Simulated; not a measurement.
Consider the ligand exchange at the Si–C bond: `C#C[Si](F)(Cl)Cl` + CH₃OH → `CO[Si](F)(Cl)Cl` + `C#C`.

Program: an electronic-structure code. Geometries: PBE0-D4/def2-TZVP. ΔE: electronic, gas phase. CCSD(T)/CBS is the MP2 limit (def2-TZVPP, def2-QZVPP) plus CCSD(T) − MP2 in def2-TZVPP, frozen cores. This one scheme is used for every species. DFT in def2-TZVPP. One conformer a species, not always the lowest.

```tsv
level	ΔE (kJ/mol)
revPBE	-61.2
CCSD(T)/def2-SVP	-74.1
HF/def2-QZVPP	-91.2
HF/CBS(def2)	-91.4
```

(1) What does CCSD(T)/CBS give? (Estimate.)

(2) What do rigid-rotor, harmonic-oscillator terms from PBE0-D4/def2-TZVP frequencies (298.15 K, 1 bar) make of the CCSD(T)/CBS value? (An estimate is asked.)

Largest T1 diagnostic among the species: 0.013.

Results:

(1) The program gave: -78.8 kJ/mol. The listed levels differ from it by 17.6, 4.7, -12.4, -12.6 kJ/mol.

(2) The program gave: ΔZPE = -2.4 kJ/mol, ΔH = -80.6 kJ/mol, ΔS = -17 J/(mol·K), ΔG = -75.4 kJ/mol.

In def2-TZVPP, CCSD(T) changes the Hartree–Fock value by +11.9 kJ/mol (the triples alone add +2.4 kJ/mol) and MP2 changes it by +14.4 kJ/mol. From PBE to PBE0 (25 % exact exchange), in def2-TZVPP and without D4, ΔE moves by −5.4 kJ/mol. Leaving LDA and LC-ωPBE aside and taking each functional with its dispersion term where it has one, the values, not all of them listed here, spread over 19.3 kJ/mol, from BHLYP-D4 to revPBE-D4. LDA lies −9.9 kJ/mol from PBE without D4.

CCSD(T)/CBS has its own doubt, a few kJ/mol and more with outer-core shells, so smaller differences from it don't rank the levels.

Wall times of runs on species here (4 to 9 atoms): revPBE-D4/def2-TZVPP single point (4 runs), 0.3 to 1.4 s each on 2 to 4 threads; PBE0-D4/def2-TZVPP single point (4 runs), 0.4 to 2.4 s each on 2 to 4 threads; MP2/def2-QZVPP single point (2 runs), 8.5 to 14 s each on 4 threads; CCSD(T)/def2-QZVPP single point (2 runs), 10 to 87 s each on 2 threads. The processor wasn't recorded. The program was a development build.
